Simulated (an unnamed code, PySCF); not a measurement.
C$_{2}$H$_{6}$Br$_{2}$OSi (SMILES CCO[SiH](Br)Br), singlet, geometry from GFN2-xTB, with bond 10-6 at 1.4 times its length. Base run: CASSCF(2,4)/STO-3G in PySCF.

PySCF was given this input:
```python
from pyscf import gto, scf, mcscf
import numpy

mol = gto.Mole()
mol.atom = '''
    Si   -0.079295    0.143761    0.768030
    Br    1.260781   -1.542017    0.280292
    Br    0.626355    1.864106   -0.422773
    O    -1.595863   -0.209817    0.423567
    C    -2.253638   -0.577642   -0.764868
    C    -3.727460   -0.792666   -0.476653
    H    -0.108479    0.428550    2.174072
    H    -2.117501    0.218120   -1.506667
    H    -1.798155   -1.496393   -1.152771
    H    -4.347236    0.487671    0.065025
    H    -4.238834   -1.076760   -1.391549
    H    -3.853025   -1.580767    0.261703
'''
mol.basis = 'sto-3g'
mol.charge = 0
mol.spin = 0
mol.verbose = 3
mol.build()

mf = scf.RHF(mol)
mf.kernel()
mc = mcscf.CASSCF(mf, 4, 2)
mc.fix_spin_(ss=0.0)
mc.kernel()
occ = numpy.linalg.eigvalsh(mc.fcisolver.make_rdm1(mc.ci, mc.ncas, mc.nelecas))[::-1]
ss = mc.fcisolver.spin_square(mc.ci, mc.ncas, mc.nelecas)[0]
print('natural occupations', occ.round(4), ' <S^2>', round(ss, 4))
```

Programs used: unnamed code, PySCF; a row that names a program was run with it.

Variants of this job, named by their change:

```
change                                                ΔE vs base (mEh)                           natural occupations  <S^2> of the state        outcome
----------------------------------------------------  ----------------  --------------------------------------------  ------------------  -------------
base                                                             0.000                           1.98 0.02 0.00 0.00                0.00      converged
start = MP2 natural orbitals                                   -31.008                           1.92 0.08 0.00 0.00                0.00      converged
code = unnamed; correction = SC-NEVPT2, all electrons        (withheld)                                             -                   -      converged
active space = 6 electrons, 4 orbitals                          -0.963                           2.00 2.00 1.98 0.02                0.00      converged
solver = newton                                                  3.665                           1.99 0.01 0.00 0.00                0.00      converged
correction = SC-NEVPT2                                      (withheld)                           1.98 0.02 0.00 0.00                0.00      converged
active space = 8 electrons, 6 orbitals                               -                                             -                   -  not converged
active space = 10 electrons, 8 orbitals                              -                                             -                   -  not converged
active space = 8 electrons, 9 orbitals                         -57.617  1.99 1.98 1.98 1.97 0.03 0.02 0.02 0.01 0.00                0.00      converged
code = unnamed                                                  -30.985                                             -                   -      converged
active space = 4 electrons, 4 orbitals                         -15.227                           1.98 1.98 0.02 0.01                0.00      converged
```

Problem. Some entries are withheld; supply them.

Solution. 
- code = unnamed; correction = SC-NEVPT2, all electrons, ΔE vs base (mEh): -202.8
- correction = SC-NEVPT2, ΔE vs base (mEh): -190.4

Active orbitals are taken around the Fermi level unless the row says otherwise; CASSCF can end in different local minima, and two programs can end on different orbitals. State-averaged rows give the lowest state.
